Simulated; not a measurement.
Results of a calculation; reference values are marked as such.
Ionisation ladder of mendelevium, from Md66+ to Md87+. Each ion is in the ground configuration listed by NIST, and IE = E(next ion) - E(this ion). Level of theory: non-relativistic Kohn-Sham, LDA (Slater exchange, Perdew-Wang correlation), spin-unpolarised, spherical densities, point nucleus; relativity is left out, which matters for an element this heavy (a radial shooting solver on a logarithmic mesh with Libxc functionals).

species      configuration  E (hartree)  IE, Delta-SCF (eV)  -e(HOMO) (eV)  HOMO  IE, NIST (eV)    kind  error (eV)
Md66+    [Ar] 3d10 4s2 4p5  -28239.7202              4683.9         4642.9    4p           4800  theory      -116.1
Md67+    [Ar] 3d10 4s2 4p4  -28067.5886              4766.1         4725.0    4p           4890  theory      -123.9
Md68+    [Ar] 3d10 4s2 4p3  -27892.4363              4848.5         4807.3    4p           4970  theory      -121.5
Md69+    [Ar] 3d10 4s2 4p2  -27714.2588              4930.8         4889.6    4p           5580  theory      -649.2
Md70+    [Ar] 3d10 4s2 4p1  -27533.0550              5013.0         4971.9    4p           5680  theory      -667.0
Md71+        [Ar] 3d10 4s2  -27348.8311              5223.5         5183.9    4s           5930  theory      -706.5
Md72+        [Ar] 3d10 4s1  -27156.8727              5300.8         5262.8    4s           6030  theory      -729.2
Md73+            [Ar] 3d10  -26962.0732              9461.8         9367.0    3d           9430  theory       +31.8
Md74+             [Ar] 3d9  -26614.3567              9652.4         9556.9    3d           9620  theory       +32.4
Md75+             [Ar] 3d8  -26259.6389              9844.2         9748.1    3d           9810  theory       +34.2
Md76+             [Ar] 3d7  -25897.8699             10037.4         9940.6    3d          10020  theory       +17.4
Md77+             [Ar] 3d6  -25529.0009             10231.9        10134.5    3d          10220  theory       +11.9
Md78+             [Ar] 3d5  -25152.9837             10427.7        10329.6    3d          10410  theory       +17.7
Md79+             [Ar] 3d4  -24769.7713             10624.8        10526.1    3d          10930  theory      -305.2
Md80+             [Ar] 3d3  -24379.3180             10823.0        10723.7    3d          11130  theory      -307.0
Md81+             [Ar] 3d2  -23981.5795             11022.4        10922.5    3d          11350  theory      -327.6
Md82+             [Ar] 3d1  -23576.5133             11222.9        11122.5    3d          11560  theory      -337.1
Md83+                 [Ar]  -23164.0793             11753.6        11667.7    3p          12130  theory      -376.4
Md84+         [Ne] 3s2 3p5  -22732.1440             11925.5        11839.5    3p          12310  theory      -384.5
Md85+         [Ne] 3s2 3p4  -22293.8891             12097.8        12011.6    3p          12500  theory      -402.2
Md86+         [Ne] 3s2 3p3  -21849.3040             12270.1        12184.0    3p          12680  theory      -409.9
Md87+         [Ne] 3s2 3p2  -21398.3844             12442.4        12356.3    3p          14560  theory     -2117.6

Reference values: NIST Atomic Spectra Database (exp. = measured, semi-emp. = semi-empirical, theory = theoretical value adopted there). The ionisation energy per charge of the ion left behind rises most, in proportion, at Md73+ ([Ar] 3d10), from 72.613 to 127.86 eV. Relativity is left out here, which matters for elements this heavy. Spin polarisation and multiplet splitting are left out, so open shells lie too high by an amount that depends on their filling.

Beside tabulated values, note that spin-unpolarised runs miss the spin-polarisation part of the exchange energy of open shells.

Time and hardware: 23 timed runs behind this needed 0.04 to 0.07 s of wall time each (median 0.05 s), on one thread (processor not recorded).
